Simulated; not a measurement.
Consider the redistribution: `BSBS` + `C[SiH2]N[SiH3]` → `B[SiH2]N[SiH3]` + `CSBS`.

Program: an electronic-structure code. Geometries: PBE0-D4/def2-TZVP. ΔE: electronic, gas phase. CCSD(T)/CBS adds triple-zeta CCSD(T) − MP2 to the extrapolated MP2 energy (def2 sets, frozen cores). Functionals use def2-TZVPP. One conformer a species, not always the lowest.

```
             level  ΔE (kJ/mol)  difference from CCSD(T)/CBS
           BLYP-D4        151.7                         -7.0
        r2SCANh-D4        158.9                          0.2
          BHLYP-D4        157.4                         -1.3
            B2PLYP        159.2                          0.5
           LC-ωPBE        154.1                         -4.6
       HF/def2-SVP        158.0                         -0.7
      MP2/def2-SVP        171.2                         12.5
  CCSD(T)/def2-SVP        162.3                          3.6
SCS-MP2/def2-TZVPP        161.5                          2.8
    CCSD/CBS(def2)        157.0                         -1.7
       CCSD(T)/CBS        158.7                            0
```

Largest T1 diagnostic among the species: 0.015.

From BLYP to BHLYP (50 % exact exchange), in def2-TZVPP and without D4, ΔE moves by +6.3 kJ/mol. At CCSD(T), def2-SVP lies +3.6 kJ/mol from the extrapolated value and def2-TZVPP +0.1 kJ/mol.

CCSD(T)/CBS has its own doubt, a few kJ/mol and more with outer-core shells, so smaller differences from it don't rank the levels.

Wall times of runs on species here (8 to 13 atoms): BLYP-D4/def2-TZVPP single point (4 runs), 1.4 to 4.1 s each; PBE0-D4/def2-TZVPP single point (4 runs), 2 to 5.5 s each; r2SCANh-D4/def2-TZVPP single point (4 runs), 3.1 to 8 s each; PBE0-D4/def2-TZVP vibrational analysis (4 runs), 89 s to 3.9 min each. They ran on 2 to 4 threads of various Arm Neoverse and Intel Xeon processors (where recorded). Some hosts were shared, and the program was a development build.
